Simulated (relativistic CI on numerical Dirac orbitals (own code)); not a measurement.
## Po LXXXII: computed level list

These numbers are calculated, not measured: Dirac-Coulomb-Breit CI, orbitals from a KLI potential per configuration, QED by a radiative potential, unscaled Slater integrals (own radial code, finite nucleus).

Configuration list (outside the closed core 1s2): 2s, 2p, 3s, 3p, 3d, 4s, 4p, 4d, 4f, 5s, 5p, 5d, 5f, 5g, 6s, 6p, 6d. Levels of other configurations are missing.

The lowest level is 2s 2S_1/2, with 100 % of that term; Hund's rules for 2s give 2S with J = 1/2, in agreement.

| No. | Configuration | Term | J | E (eV) | % | Next component (%) | Landé g |
| --- | --- | --- | --- | --- | --- | --- | --- |
| 1 | 2s | 2S | 1/2 | 0.0 | 100 |  | 1.933 |
| 2 | 2p | 2P° | 1/2 | 242.6 | 100 |  | 0.597 |
| 3 | 2p | 2P° | 3/2 | 2944.9 | 100 |  | 1.285 |
| 4 | 3s | 2S | 1/2 | 15021.1 | 100 |  | 1.972 |
| 5 | 3p | 2P° | 1/2 | 15085.3 | 100 |  | 0.636 |
| 6 | 3p | 2P° | 3/2 | 15892.4 | 100 |  | 1.312 |
| 7 | 3d | 2D | 3/2 | 15904.3 | 100 |  | 0.778 |
| 8 | 3d | 2D | 5/2 | 16120.3 | 100 |  | 1.180 |
| 9 | 4s | 2S | 1/2 | 20134.3 | 100 |  | 1.986 |
| 10 | 4p | 2P° | 1/2 | 20160.0 | 100 |  | 0.649 |
| 11 | 4p | 2P° | 3/2 | 20497.4 | 100 |  | 1.322 |
| 12 | 4d | 2D | 3/2 | 20502.5 | 100 |  | 0.787 |
| 13 | 4d | 2D | 5/2 | 20594.3 | 100 |  | 1.189 |
| 14 | 4f | 2F° | 5/2 | 20594.4 | 100 |  | 0.845 |
| 15 | 4f | 2F° | 7/2 | 20638.4 | 100 |  | 1.132 |
| 16 | 5s | 2S | 1/2 | 22446.4 | 100 |  | 1.992 |
| 17 | 5p | 2P° | 1/2 | 22459.1 | 100 |  | 0.656 |
| 18 | 5p | 2P° | 3/2 | 22630.2 | 100 |  | 1.326 |
| 19 | 5d | 2D | 3/2 | 22632.9 | 100 |  | 0.792 |
| 20 | 5d | 2D | 5/2 | 22679.9 | 100 |  | 1.193 |
| 21 | 5f | 2F° | 5/2 | 22680.0 | 100 |  | 0.849 |
| 22 | 5g | 2G | 7/2 | 22702.6 | 100 |  | 0.881 |
| 23 | 5f | 2F° | 7/2 | 22702.6 | 100 |  | 1.136 |
| 24 | 5g | 2G | 9/2 | 22715.9 | 100 |  | 1.104 |
| 25 | 6s | 2S | 1/2 | 23680.8 | 100 |  | 1.995 |
| 26 | 6p | 2P° | 1/2 | 23688.0 | 100 |  | 0.659 |
| 27 | 6p | 2P° | 3/2 | 23786.2 | 100 |  | 1.329 |
| 28 | 6d | 2D | 3/2 | 23787.7 | 100 |  | 0.794 |
| 29 | 6d | 2D | 5/2 | 23814.9 | 100 |  | 1.195 |

Energies count from the lowest computed level; ° marks odd parity.

The mean weight of the leading LS term, summed over parents, in these 29 levels is 100 %, and that of the leading jj configuration (from the same eigenvectors) 100 %.

At this charge energies of transitions that change n are usually good to better than 1 %, and those within a shell (Δn = 0) to a few per cent.

Cost: the run behind this took 0.77 s of wall time on one thread (processor not recorded).
